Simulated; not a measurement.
The numbers below are computed, except where a source is named.
All-electron atom: S in [He] 2s2 2p5.75 3s2 3p4.25 (fractional occupations, a model configuration). Code: a radial shooting solver on a logarithmic mesh with Libxc functionals. Model: non-relativistic Kohn-Sham, Wu-Cohen GGA, spin-polarised, spherical densities, point nucleus; open shells are filled with parallel spins first.

Unscreened Slater integrals over Kohn-Sham orbitals (eV). They are taken over the spin-up orbitals.

integral    value
F0(3p,3p)  12.434
F2(3p,3p)  6.1611
F0(3p,3s)  13.456
G1(3p,3s)  8.7635
F0(3p,2p)  17.173
F2(3p,2p)  2.6920
G0(3p,2p)  1.0525
G2(3p,2p)  1.0457
F0(3s,3s)  14.749
F0(3s,2p)  19.728
G1(3s,2p)  1.4034
F0(2p,2p)  56.852
F2(2p,2p)  26.339

Derived for the open shells (J is the average intra-shell exchange parameter used in DFT+U). 2p: J = F2/5 = 5.268 eV. 3p: J = F2/5 = 1.232 eV.

Cost: the run behind this took 0.16 s of wall time on one thread (processor not recorded).
